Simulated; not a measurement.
Values are calculated unless marked as measured or tabulated.
Spin polarisation of the 3d9 shell in the zinc ion Zn3+. Start: [Ar] 3d(up 4.5, down 4.5); electrons of 3d are moved from spin down to spin up, other shells keep equal spins. Level of theory: scalar-relativistic Kohn-Sham, BLYP, spin-polarised, spherical densities, point nucleus (a radial shooting solver on a logarithmic mesh with Libxc functionals). Estimate the energy gained and the exchange splitting at a moment of 1 Bohr magnetons.

Answer. At moment 1 the spin-polarisation energy is -0.291 eV and the 3d exchange splitting 1.164 eV, that is 1.164 eV per Bohr magneton; E = -I m^2/4 would give I = 1.164 eV.

Two timed runs behind this took 0.23 s of wall time each, on one thread (processor not recorded).
